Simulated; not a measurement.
Correlation energies from several functionals, in hartree. Species: Cn [Rn] 5f14 6d10 7s2; He+ 1s1; Rf3+ [Rn] 5f14 7s1. All-electron calculation, non-relativistic Kohn-Sham, PBE, spin-polarised, spherical densities, point nucleus. Program: a radial shooting solver on a logarithmic mesh with Libxc functionals. Every spin shell is full or empty, so the densities are truly spherical. Functionals are evaluated on that one density, not self-consistently.

\begin{tabular}{lrrr}
functional & Cn & He+ & Rf3+ \\ \hline
PW92 & -12.205 & -0.029360 & -11.073 \\
VWN5 & -12.251 & -0.029302 & -11.116 \\
Wigner & -6.0869 & 0 & -5.4874 \\
Chachiyo & -12.085 & -0.029135 & -10.965 \\
PBE & -7.4206 & -0.0060735 & -6.6661 \\
LYP & -6.2578 & 0 & -5.6730 \\
PW91 & -7.9250 & -0.0072057 & -7.1318 \\
AM05 & -11.581 & -0.025644 & -10.497 \\
TPSS & -7.4158 & 0 & -6.6610 \\
revTPSS & -7.4677 & 0 & -6.7051 \\
SCAN & -7.4755 & 0 & -6.7328 \\
r2SCAN & -7.4756 & 0 & -6.7341 \\
B95 & -9.2860 & 0 & -8.3685 \\
Tao-Mo & -7.2921 & 0 & -6.5494 \\
\end{tabular}

Cost: 3 timed runs behind this took 0.1 to 0.54 s of wall time each, on one thread (processor not recorded).
